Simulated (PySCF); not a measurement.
**Where the electron goes**

Zr(C5H4CN)Cl3, C₆H₄Cl₃NZr (singlet state).
Geometry (PBE0-D3(BJ)/def2-SVP, Å), atoms numbered from 1 in this order:
```
atom  x, y, z in Å
Zr1   -0.0191    0.1984   -1.4414
C2     0.4222   -0.7805    0.8258
C3     1.1695   -1.9892    0.9158
N4     1.7758   -2.9733    0.9999
C5    -0.9952   -0.6809    0.7057
C6    -1.3204    0.6882    0.6461
C7    -0.1173    1.4392    0.7389
C8     0.9602    0.5398    0.8549
H9    -1.6843   -1.5216    0.6542
H10   -2.3214    1.1021    0.5298
H11   -0.0403    2.5254    0.7062
H12    2.0168    0.7877    0.9369
Cl13   2.2090    0.2022   -2.1702
Cl14  -1.0442    2.0540   -2.4396
Cl15  -1.0441   -1.6677   -2.4188
```

Computed, not measured: TDDFT B3LYP/def2-SVPD, vertical, gas phase, core orbitals frozen in the response, def2 core potentials past Kr (PySCF). Spin–orbit coupling is left out.

Frontier orbitals with the atoms that hold most of them (Löwdin shares over 4%, at most four atoms; ? is withheld):

| orbital | ε (eV) | atoms |
| --- | --- | --- |
| HOMO-3 | -9.34 | Cl13 28%, Cl15 26%, Cl14 26%, N4 6% |
| HOMO-2 | -9.05 | Cl15 35%, Cl13 34%, Cl14 29% |
| HOMO-1 | -8.31 | Cl15 18%, C8 17%, C5 17%, Cl13 17% |
| HOMO | -8.13 | ? |
| LUMO | ? | ? |
| LUMO+1 | -2.75 | Zr1 57%, Cl14 12%, Cl15 7%, Cl13 6% |
| LUMO+2 | -2.41 | Zr1 69%, Cl13 9%, Cl15 9%, Cl14 6% |

Q: Which atoms hold the LUMO, and with what shares?

A: Zr1 (bonded to 5 C and 3 Cl) 46%; C2 (bonded to 3 C and Zr) 8%; Cl13 (bonded to Zr) 8%; Cl15 (bonded to Zr) 7%. By element: zirconium 46%, chlorine 15% or more, carbon 8% or more.

Q: Which atoms hold the HOMO, and with what shares?

A: C2 (bonded to 3 C and Zr) 16%; Cl14 (bonded to Zr) 14%; N4 (bonded to C) 14%; C7 (bonded to 2 C, Zr and H) 12%. By element: carbon 28% or more, chlorine 14% or more, nitrogen 14%.

Q: What is the LUMO energy, and the HOMO–LUMO gap?

A: ε(LUMO) = -2.94 eV; the gap is 5.19 eV (0.1907 hartree).

Q: How does S1 compare with the orbital gap of 5.19 eV?

A: S1 is at 4.34 eV (f = 0.0002), 0.85 eV below the gap, made of HOMO-1→LUMO (56%), HOMO→LUMO+1 (43%). Its leading pair isn't HOMO and LUMO; the energies of that pair differ by 5.38 eV. Without the coupling terms of the response equations the lowest excitation would equal the gap.

Q: Give energy, strength and leading configuration of S2, S4 and S7, and follow the Löwdin shares of the leading atoms from the occupied to the empty orbital.

A: 
- S2 (4.41 eV, f 0.065), HOMO→LUMO (86%): C2 16% → 8%, Cl14 14% → at most 8%, Zr1 at most 12% → 46%; the Löwdin share of zirconium is at most 12% in HOMO and 46% in LUMO
- S4 (4.59 eV, f 0.015), HOMO-1→LUMO+1 (81%): Cl15 18% → 7%, C8 17% → at most 7%, Zr1 at most 17% → 57%, Cl14 at most 17% → 12%; the Löwdin share of zirconium is at most 17% in HOMO-1 and 57% in LUMO+1
- S7 (5.25 eV, f 0.027), HOMO-2→LUMO (82%): Cl15 35% → 7%, Cl13 34% → 8%, Zr1 at most 3% → 46%, C2 at most 3% → 8%; the Löwdin share of zirconium is at most 3% in HOMO-2 and 46% in LUMO

Orbitals of the list HOMO-3 to LUMO+2 that lie within 0.01 eV of each other are written together with a slash and their weights summed (≥ marks a lower bound); for degenerate orbitals outside that list single weights are arbitrary.

Cost: the TDDFT B3LYP/def2-SVPD run behind this (15 atoms in its input) took 11 min of wall time on one thread of Arm Neoverse V1, with a peak memory of 1.6 GiB. The host was shared with other jobs, which can slow a run.
